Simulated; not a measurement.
The gradient vanishes at this geometry of disiloxane.

```xyz
9

Si     1.5662    -0.0629     0.0575
O      0.0416     0.3045    -0.4291
Si    -1.5595     0.1093    -0.1228
H      2.2703    -0.7562    -1.0384
H      2.2823     1.1830     0.3927
H      1.5285    -0.9407     1.2477
H     -2.3166     0.8440    -1.1524
H     -1.8940     0.6428     1.2146
H     -1.9189    -1.3237    -0.1701
```
Charge 0, spin multiplicity 1.

**Question.** Is this stationary point a minimum or a saddle point for frozen-core MP2/def2-TZVP, restricted? Give the evidence from the Hessian.

**Answer.** First-order saddle, 50i cm⁻¹. Modes (cm⁻¹): 50i, 10, 93, 603, 730, 734, 753, 769, 983, 987, 990, 991 (the lowest ones). The lowest imaginary mode moves mainly H4, H5, H6, H8, H9. Stepping along it and relaxing lowers the energy by 0.63 kJ/mol: the bonds are kept (that point against this one: another conformation, H–Si–O–Si torsions 52/58/62/69/171/178° against 1/60/119/121/180°), and the point group is then C1 (minimum).
